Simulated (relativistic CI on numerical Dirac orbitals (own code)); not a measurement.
Electric-dipole transitions in Cn109+

Method of calculation: Dirac-Coulomb-Breit CI, orbitals from a KLI potential per configuration, a model potential for QED, unscaled Slater integrals (own radial code, finite nucleus).

Configuration list (outside the closed core 1s2): 2s, 2p, 3s, 3p, 3d, 4s, 4p, 4d, 4f, 5s, 5p, 5d, 5f, 5g. Levels of other configurations are missing.

```csv
λ vac (Å),Lower,Upper,A (s⁻¹),gf,Branching (%)
0.2830,2p 2P°_1/2 [2],4d 2D_3/2 [12],4.00e+15,1.92e-01,75.3
0.3423,2p 2P°_3/2 [3],5d 2D_5/2 [21],1.39e+15,1.46e-01,64.5
0.3485,2s 2S_1/2 [1],3p 2P°_3/2 [6],1.53e+15,1.11e-01,88.2
0.3513,2p 2P°_1/2 [2],3d 2D_3/2 [7],1.01e+16,7.49e-01,84.6
0.3824,2p 2P°_3/2 [3],4d 2D_5/2 [14],3.03e+15,3.99e-01,73.5
0.3865,2s 2S_1/2 [1],3p 2P°_1/2 [5],6.07e+15,2.72e-01,99.4
0.5095,2p 2P°_3/2 [3],3d 2D_5/2 [8],9.19e+15,2.15e+00,97.4
0.5255,2p 2P°_3/2 [3],3d 2D_3/2 [7],1.50e+15,2.49e-01,12.6
0.6189,2p 2P°_3/2 [3],3s 2S_1/2 [4],2.38e+15,2.74e-01,80.8
0.9820,3p 2P°_3/2 [6],5d 2D_5/2 [21],5.12e+14,4.44e-01,23.8
0.9823,3d 2D_3/2 [7],5f 2F°_5/2 [20],7.10e+14,6.16e-01,58.5
1.0320,3p 2P°_1/2 [5],4d 2D_3/2 [12],5.82e+14,3.72e-01,11.0
1.0341,2s 2S_1/2 [1],2p 2P°_3/2 [3],9.41e+14,6.03e-01,99.3
1.0368,3d 2D_5/2 [8],5f 2F°_7/2 [23],6.68e+14,8.61e-01,60.0
1.1664,3s 2S_1/2 [4],4p 2P°_1/2 [10],7.55e+14,3.08e-01,22.4
1.4037,3p 2P°_3/2 [6],4d 2D_5/2 [14],1.00e+15,1.78e+00,24.3
1.4044,3d 2D_3/2 [7],4f 2F°_5/2 [13],2.04e+15,3.61e+00,89.0
1.4558,3p 2P°_3/2 [6],4d 2D_3/2 [12],1.89e+14,2.41e-01,3.6
1.5055,3d 2D_5/2 [8],4f 2F°_7/2 [15],2.00e+15,5.44e+00,94.9
1.5326,3d 2D_5/2 [8],4f 2F°_5/2 [13],1.30e+14,2.74e-01,5.7
1.7544,3d 2D_3/2 [7],4p 2P°_1/2 [10],2.42e+14,2.24e-01,7.2
1.7590,3p 2P°_3/2 [6],4s 2S_1/2 [9],6.33e+14,5.88e-01,34.7
2.2989,4p 2P°_1/2 [10],5d 2D_3/2 [19],7.71e+13,2.44e-01,2.8
2.6434,4s 2S_1/2 [9],5p 2P°_1/2 [17],1.66e+14,3.48e-01,8.8
3.0157,4p 2P°_3/2 [11],5d 2D_5/2 [21],2.02e+14,1.65e+00,9.4
3.0175,4d 2D_3/2 [12],5f 2F°_5/2 [20],3.60e+14,2.95e+00,29.7
3.1394,4p 2P°_3/2 [11],5d 2D_3/2 [19],4.08e+13,2.41e-01,1.5
3.2046,4f 2F°_5/2 [13],5g 2G_7/2 [22],6.22e+14,7.66e+00,93.3
3.2052,4d 2D_5/2 [14],5f 2F°_7/2 [23],3.78e+14,4.66e+00,34.0
3.2915,4f 2F°_7/2 [15],5g 2G_9/2 [24],6.21e+14,1.01e+01,96.7
3.4153,4d 2D_5/2 [14],5p 2P°_3/2 [18],4.27e+13,2.99e-01,5.9
3.4835,3s 2S_1/2 [4],3p 2P°_3/2 [6],1.54e+14,1.12e+00,8.9
3.5410,3p 2P°_1/2 [5],3d 2D_3/2 [7],1.06e+14,7.96e-01,0.9
3.8478,4d 2D_3/2 [12],5p 2P°_1/2 [17],1.14e+14,5.04e-01,6.0
3.8579,4p 2P°_3/2 [11],5s 2S_1/2 [16],2.05e+14,9.15e-01,19.0
8.4569,4s 2S_1/2 [9],4p 2P°_3/2 [11],3.72e+13,1.60e+00,3.2
8.5747,4p 2P°_1/2 [10],4d 2D_3/2 [12],3.18e+13,1.40e+00,0.6
16.706,3p 2P°_3/2 [6],3d 2D_5/2 [8],1.35e+12,3.39e-01,0.0
16.883,5s 2S_1/2 [16],5p 2P°_3/2 [18],1.20e+13,2.04e+00,1.7
17.100,5p 2P°_1/2 [17],5d 2D_3/2 [19],1.10e+13,1.92e+00,0.4
38.996,4p 2P°_3/2 [11],4d 2D_5/2 [14],4.57e+11,6.25e-01,0.0
39.344,4d 2D_3/2 [12],4f 2F°_5/2 [13],2.65e+11,3.69e-01,0.0
75.999,5p 2P°_3/2 [18],5d 2D_5/2 [21],1.70e+11,8.83e-01,0.0
76.722,5d 2D_3/2 [19],5f 2F°_5/2 [20],1.28e+11,6.78e-01,0.0
165.50,5d 2D_5/2 [21],5f 2F°_7/2 [23],1.38e+10,4.54e-01,0.0
```

Terms are leading LS components. Brackets give the number of a level in order of energy, since labels repeat. The list gives strong lines, with weight on those to low levels, without lines whose two gauges differ by over a factor of 2.5. Levels whose partners in the same complex of configurations lie outside the list can be far off, and so can their lines. Rates are taken at the computed energies, electric ones in the length gauge.

At this charge energies of transitions that change n are usually good to better than 1 %, and those within a shell (Δn = 0) to a few per cent.

Time and hardware: the calculation behind this needed 1.1 s on one thread (processor not recorded).
